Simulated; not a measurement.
The numbers below are computed, except where a source is named.
Neutral silver, configuration [Kr] 4d9 5s1 5d1 (not the ground configuration).

Code: a radial shooting solver on a logarithmic mesh with Libxc functionals. Model: Dirac Kohn-Sham, PBE, spin-unpolarised, spherical densities, finite nucleus; open shells fill j = l - 1/2 first; Fermi nuclear charge, rms radius 4.5454 fm.

Energy parts (eV):
| part | energy |
|---|---|
| total | -144675.214 |
| kinetic | 151403.210 |
| electron-nucleus | -350434.863 |
| Hartree | 58412.523 |
| exchange-correlation | -4056.083 |

Orbitals (lengths in bohr, moments of r in powers of bohr; <r^-3> diverges for s and p1/2):
orbital  occ.  eigenvalue (eV)   <r^-3>   <1/r>      <r>
1s1/2       2        -25323.99        -   49.44  0.03111
2s1/2       2        -3736.053        -   11.39   0.1345
2p1/2       2        -3472.592        -   11.37   0.1141
2p3/2       4        -3297.270     3495   10.68   0.1192
3s1/2       2        -692.9426        -   3.983   0.3683
3p1/2       2        -588.1372        -   3.889   0.3600
3p3/2       4        -557.1944    627.3   3.722   0.3709
3d3/2       4        -371.6827    96.36   3.558   0.3437
3d5/2       6        -365.4513    90.70   3.514   0.3472
4s1/2       2        -104.5358        -   1.524   0.9098
4p1/2       2         -71.4808        -   1.403   0.9749
4p3/2       4         -66.3472    104.0   1.350    1.006
4d3/2       4         -16.4223    9.634   1.020    1.323
4d5/2       5         -15.8179    8.942   1.005    1.342
5s1/2       1          -9.6495        -  0.4690    2.736
5p1/2       0          -4.5249        -  0.3548    3.601
5p3/2       0          -4.2399    5.725  0.3404    3.745
6s1/2       0          -1.6631        -  0.1459    8.488
5d3/2       1          -0.7139  0.05998  0.1213    9.899
5d5/2       0          -0.7102  0.05762  0.1207    9.939

The highest occupied level is 5d3/2 at -0.714 eV. The configuration is held as typed, so some empty levels lie below it. The density falls to 0.001 e/bohr^3 at r = 4.03 bohr. Summed over all electrons, <r^2> = 151.5 bohr^2, which gives a Langevin (diamagnetic) susceptibility term of -120 x 10^-6 cm^3/mol. The electron density at the nucleus is 1.457e+05 e/bohr^3.

Time and hardware: the calculation behind this took 0.09 s (wall time) on one thread (processor not recorded).
